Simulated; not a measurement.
Basis sets compared for Cu(CNMe)Cl (C2H3ClCuN). The state is a singlet with charge 0. Geometry B3LYP-D4/def2-SVP. The program on 2 threads of Arm Neoverse V1 on a shared host; times are rough, and most runs start from earlier orbitals.

Cartesian coordinates in Å:
```
C 0.739 0.024 0.431
C -1.491 -0.049 -0.869
Cl 4.141 0.135 2.415
Cu 2.321 0.076 1.354
N -0.269 -0.009 -0.157
H -1.294 -0.199 -1.942
H -2.035 0.898 -0.733
H -2.113 -0.877 -0.499
```

Another isomer (singlet) lies 0.55 eV lower at PBE0-D4/def2-TZVP; other spin states weren't run for this one.

Binding counts from free atoms (C triplet, Cl doublet, Cu doublet, N quartet, H doublet) in the same basis, without a counterpoise term.

| level | functions | energy (Eh) | HOMO (eV) | LUMO (eV) | binding per atom (eV) | wall time |
| --- | --- | --- | --- | --- | --- | --- |
| PBE-D4/def2-SVP | 106 | -2232.4676 | -5.19 | -1.82 | 4.19 | 1.9 s |
| PBE0-D4/def2-SVP | 106 | -2232.5111 | -6.43 | -0.98 | 4.02 | 2.5 s |

Question: Estimate the rows for PBE-D4/def2-TZVP (with forces), PBE0-D4/def2-TZVP.

Answer: 
```tsv
level	functions	energy (Eh)	HOMO (eV)	LUMO (eV)	binding per atom (eV)	wall time
PBE-D4/def2-TZVP (with forces)	193	-2233.0302	-5.66	-2.11	4.10	4.3 s
PBE0-D4/def2-TZVP	193	-2233.0608	-6.89	-1.21	3.95	5.5 s
```
